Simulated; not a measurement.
Results of a calculation; reference values are marked as such.
Og, configuration [Rn] 5f14 6d10 7s2 7p6 (a chosen configuration; the ground configuration is not known). Level of theory: scalar-relativistic Kohn-Sham, PBEsol, spin-unpolarised, spherical densities, finite nucleus; Fermi nuclear charge, rms radius 6.14 fm (estimated from 0.836 A^(1/3) + 0.57 fm); hard spherical wall at 1.5 bohr (a radial shooting solver on a logarithmic mesh with Libxc functionals).

Normalised radial functions P(r) = r R(r), r in bohr:

```
   r/bohr * 5d, o 5f, + 6f (the largest magnitude, 1.54, reaches the edge; | marks zero, & curves that meet)
0.0009242                             &
 0.001203                             &
 0.001555                             &
 0.002008                             &
 0.002615                             &
 0.003378                             &
 0.004398                             &
 0.005682                             &
 0.007398                             &
 0.009556                             &*
  0.01234                             &*
  0.01607                             & *
  0.02076                             &  *
  0.02704                             &    *
  0.03493                             |&      *
  0.04512                             | &       *
  0.05875                             |  &        *
  0.07589                             |    +o    *
  0.09881                             |    *  + o
   0.1276                        *    |          + o
   0.1649              *              |           + o
   0.2147              *              |      +  o
   0.2773                          *+ o
   0.3611                &            |              *
   0.4665       o    +                |                          *
   0.6074     o             +         |                        *
   0.7846          o                  |      +        *
    1.014                 o           |      *              +
     1.32                         o   | *             +
```

5d: eigenvalue -191.03 eV, 2 radial nodes at r = 0.112, 0.292 bohr, <r> = 0.552 bohr, 90 % of the charge inside 0.797 bohr. 5f: eigenvalue 37.042 eV, 1 radial node at r = 0.278 bohr, <r> = 0.642 bohr, 90 % of the charge inside 0.959 bohr. 6f (empty): eigenvalue 284.92 eV, 2 radial nodes at r = 0.265, 0.715 bohr, <r> = 0.921 bohr, 90 % of the charge inside 1.27 bohr.

Run time: the calculation behind this took 0.19 s of wall time on one thread (processor not recorded).
